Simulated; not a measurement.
Total energies of TaCl2Me3 (C3H9Cl2Ta) from the program at PBE0-D4/def2-TZVP, gas phase (1 Eh = 27.2114 eV = 2625.5 kJ/mol). The reference geometry is relaxed at PBE0-D4/def2-SVP.

Cartesian coordinates in Å:
```
Ta -0.001 -0.010 0.005
Cl -0.371 -2.044 1.096
Cl 0.368 2.026 -1.084
C 1.436 -0.947 -1.282
H 0.883 -1.261 -2.189
H 1.887 -1.843 -0.828
H 2.233 -0.254 -1.592
C 0.631 0.883 1.850
H 0.357 1.948 1.910
H 1.736 0.813 1.867
H 0.239 0.354 2.732
C -2.067 0.061 -0.567
H -2.599 0.582 0.252
H -2.506 -0.942 -0.676
H -2.225 0.633 -1.495
```

```json
{"state": "charge 0 singlet", "geometry": "reference", "energy (Eh)": "-1096.89954"}
{"state": "charge 1 doublet", "geometry": "reference", "energy (Eh)": "-1096.53349"}
{"state": "free Ta atom (quartet)", "geometry": "–", "energy (Eh)": "-56.82257"}
{"state": "free Cl atom (doublet)", "geometry": "–", "energy (Eh)": "-459.99739"}
{"state": "free C atom (triplet)", "geometry": "–", "energy (Eh)": "-37.80537"}
{"state": "free H atom (doublet)", "geometry": "–", "energy (Eh)": "-0.50104"}
```

In the def2 sets Ta takes a core potential; there is no spin–orbit coupling.

Question: Work out the vertical ionisation energy to the doublet.

Answer: E(charge 1 doublet) − E(charge 0 singlet) = -1096.53349 − (-1096.89954) = 0.36605 Eh = 9.96 eV. For comparison, −ε of the highest occupied level is 8.27 eV at this level, 1.69 eV less.

Question: What is the binding energy per atom against free atoms?

Answer: Atoms: 1 × (-56.82257) + 2 × (-459.99739) + 3 × (-37.80537) + 9 × (-0.50104) = -1094.74282 Eh. Binding: -1094.74282 − (-1096.89954) = 2.15672 Eh = 58.69 eV, or 3.91 eV for each of 15 atoms (no zero-point energy, no counterpoise term).

Of two timed runs behind this (PBE0-D4/def2-TZVP single point; inputs of 15 atoms), the shorter took 7 s of wall time and the longer 43 s, on 4 threads of Arm Neoverse V1. Launch command: `dft run in.yaml --threads 4 --pin off --events-out ev --progress --plain --max-ram 4787MiB`. The hosts were shared, so the times are rough. The program was a development build.
